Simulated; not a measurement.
Stepwise reaction of `CN(C)B(O)O` with hydrogen, as a gas-phase model of exchange steps in deposition or etching. ΔE in kJ/mol; ΔG adds harmonic PBE0-D4 terms to CCSD(T)/CBS, at 1 bar.

Gas-phase electronic energies from the program, PBE0-D4/def2-TZVP geometries. CCSD(T)/CBS adds triple-zeta CCSD(T) − MP2 to the extrapolated MP2 energy (def2 sets, frozen cores). This one scheme is used for every species. Functionals use def2-TZVPP. B3LYP here is the variant with VWN-RPA as its local correlation; programs differ in this. One conformer a species, not always the lowest.

```
step                             reaction  PBE-D4  B3LYP-D4  ωB97M-V  CCSD(T)/CBS  ΔG(600 K)
   1  `CN(C)B(O)O` + H₂ → `CN(C)BO` + H₂O    78.8      82.5     83.2         78.1       79.4
```

**Question.** Give the row of step 2, `CN(C)BO` + H₂ → `BN(C)C` + H₂O. (Best estimate.)

**Answer.** The calculation gave: 
```tsv
step	reaction	PBE-D4	B3LYP-D4	ωB97M-V	CCSD(T)/CBS	ΔG(600 K)
2	`CN(C)BO` + H₂ → `BN(C)C` + H₂O	92.5	93.9	93.8	87.5	84.8
```

**Question.** By hand: ΔE of the 2 steps together at CCSD(T)/CBS.

**Answer.** (78.1) + (87.5) = 165.6 kJ/mol, or 82.8 kJ/mol a step.

In ΔE each step is higher than the one before. All are uphill at CCSD(T)/CBS. ΔG lies between 79.4 and 84.8 kJ/mol a step. PBE-D4 differs from CCSD(T)/CBS by 0.7 to 5.0 kJ/mol a step. Only this route is followed, and other bonds may react first. Isolated molecules leave out the surface, adducts and barriers. Largest T1 diagnostic: 0.012.

Wall-clock times of runs on species here (2 to 14 atoms): PBE-D4/def2-TZVPP single point (5 runs), 0.1 to 6.5 s each; B3LYP-D4/def2-TZVPP single point (5 runs), 0.1 to 9.5 s each; PBE0-D4/def2-TZVP relaxation (5 runs), 0.15 to 49 s each; CCSD(T)/def2-TZVPP single point (5 runs), 0.1 s to 13 min each. They ran on 2 to 4 threads of Arm Neoverse V2 (where recorded). Some hosts were shared, so the times are rough. The program was a development build.
